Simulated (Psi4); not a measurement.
The Psi4 input:
```
memory 2 GB

molecule mol {
0 3
  Te    0.000000    0.000000    0.000000
}

set basis def2-tzvpp
set reference uks

energy('cam-b3lyp')
print_variables()
```

### Question
Give the <S^2> at the level Psi4 with CAM-B3LYP/def2-TZVPP.

### Answer
2.003

### Question
Give the number of basis functions at the level CAM-B3LYP/def2-TZVPP.

### Answer
50

### Question
Give the dipole moment at the level CAM-B3LYP/def2-TZVPP.

### Answer
0.00 D

### Question
Give the total energy at the level CAM-B3LYP/def2-TZVPP.

### Answer
-267.9827 Eh

These values belong to the state on which the SCF converged, which isn't shown to be the lowest.
